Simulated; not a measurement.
B₃C₂. Charge 0, multiplicity 2. Geometry PBE0-D4/def2-SVP; atoms count from 1.

```xyz
5

B    -0.2556   -1.0865   -0.1863
B     0.0927    0.4826    0.5434
B    -0.2750   -0.8762    1.3641
C     0.0737    0.1166   -1.0053
C     0.3643    1.3636   -0.7159
```

The charge 0 doublet is spin-contaminated (final ⟨S²⟩ up to 1.34, 0.75 for a pure state). Another isomer (doublet) lies 0.27 eV lower at PBE0-D4/def2-TZVP; other spin states weren't run for this one.

Question: Estimate the Mulliken populations from the PBE0/def2-TZVP orbitals of the program.

Answer: 
```
atom  charge (e)  spin (α − β)
  B1        0.02          0.53
  B2       -0.01          0.17
  B3        0.00         -0.32
  C4        0.06         -0.04
  C5       -0.08          0.67
```
Mulliken values depend strongly on the basis.

Question: Where does the spin sit?

Answer: Summed by element: B 0.38, C 0.62, of 1 unpaired in all. Largest on single atoms: C5 0.67, B1 0.53, B3 -0.32.

Question: And the Mayer bond orders between heavy atoms (over 0.3)?

Answer: B1–B2 0.57 (1.77 Å); B1–B3 1.44 (1.56 Å); B1–C4 1.15 (1.49 Å); B2–B3 1.20 (1.63 Å); B2–C4 0.74 (1.59 Å); B2–C5 1.10 (1.56 Å); C4–C5 1.68 (1.31 Å).
